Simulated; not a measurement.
Sb6+, configuration [Kr] 4d8 5s1 (not the ground configuration).

Calculated with a radial shooting solver on a logarithmic mesh with Libxc functionals: scalar-relativistic Kohn-Sham, PBE, spin-polarised, spherical densities, finite nucleus; open shells are filled with parallel spins first (spin-orbit coupling, left out, can overturn this in heavy ions); Fermi nuclear charge, rms radius 4.6802 fm.

Energy parts (hartree):
| part | energy |
|---|---|
| total | -6470.88000 |
| kinetic | 6768.13095 |
| electron-nucleus | -15504.51166 |
| Hartree | 2432.68323 |
| exchange-correlation | -167.18251 |

Orbitals (lengths in bohr, moments of r in powers of bohr; r(90%) holds 90 % of the orbital's charge):
orbital	occ.	eigenvalue (hartree)	r(90%)	<r^2>
1s up	1	-1116.990	0.0511	0.001094
1s down	1	-1116.988	0.0511	0.001094
2s up	1	-172.8294	0.189	0.01773
2s down	1	-172.8043	0.189	0.01773
2p up	3	-155.5049	0.174	0.01401
2p down	3	-155.4851	0.174	0.01401
3s up	1	-36.53312	0.486	0.1248
3s down	1	-36.51927	0.486	0.1247
3p up	3	-30.88658	0.493	0.1252
3p down	3	-30.87097	0.493	0.1252
3d up	5	-22.27804	0.480	0.1104
3d down	5	-22.25512	0.480	0.1103
4s up	1	-8.66854	1.12	0.6882
4s down	1	-8.58373	1.12	0.6870
4p up	3	-6.91007	1.22	0.7917
4p down	3	-6.82346	1.22	0.7902
4d up	5	-4.31390	1.45	1.065
4d down	3	-4.22463	1.45	1.064
5s up	1	-2.91363	2.49	3.459
5s down	0	-2.83202	2.50	3.480

The highest occupied level is 5s up at -79.284 eV. The spin density at the nucleus is 89.48 e/bohr^3 (1s 0.28, 2s -1.40, 3s 0.34, 4s -1.15, 5s 91.42). Summed over all electrons, <r^2> = 20.32 bohr^2, which gives a Langevin (diamagnetic) susceptibility term of -16.1 x 10^-6 cm^3/mol.

Timing: the run behind this needed 0.24 s of wall time on one thread (processor not recorded).
